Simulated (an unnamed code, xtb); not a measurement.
System: KI, net charge 0, singlet state. SMILES: [K][I]

Atoms: K1, I2. Bonds: K1-I2.

Optimised bond lengths (Å) and angles (degrees) at several levels: GFN-FF with xtb; GFN1-xTB with xtb; SVWN5/def2-TZVP with the unnamed code; PBE/def2-TZVP with the unnamed code; PBE0/def2-TZVP with the unnamed code.

```json
[
 {"coordinate": "K1-I2", "GFN-FF": "3.079", "GFN1-xTB": "3.016", "SVWN5/def2-TZVP": "3.012", "PBE/def2-TZVP": "3.077", "PBE0/def2-TZVP": "3.070"}
]
```
